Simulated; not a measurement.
Question: Coherent X-ray form factor from a spherical all-electron density. All-electron calculation, scalar-relativistic Kohn-Sham, r2SCAN, spin-polarised, spherical densities, finite nucleus; meta-GGA in the generalised Kohn-Sham scheme; Fermi nuclear charge, rms radius of each element as measured or else 0.836 A^(1/3) + 0.57 fm. Program: a radial shooting solver on a logarithmic mesh with Libxc functionals.

sin(theta)/lambda (1/angstrom),f0 (electrons)
0.05,88.125
0.1,83.906
0.15,79.285
0.2,74.898
0.25,70.782
0.3,66.942
0.4,60.131
0.5,54.295
0.6,49.176
0.8,40.738
1,34.348
1.25,28.213
1.5,23.380
2,17.043

The species is in the configuration that NIST lists as its ground one. Which atom or ion scatters so?

Answer: Neutral thorium, [Rn] 6d2 7s2. Extrapolating in s^2 from the first two rows gives f0(0) = 89.5, near the electron count 90; among species with that count, the fall with angle is slower the higher Z, and the table is that of Z = 90; from so few rows the species is fixed only to a neighbour or two.

Cost: the calculation behind this took 0.26 s of wall time on one thread (processor not recorded).
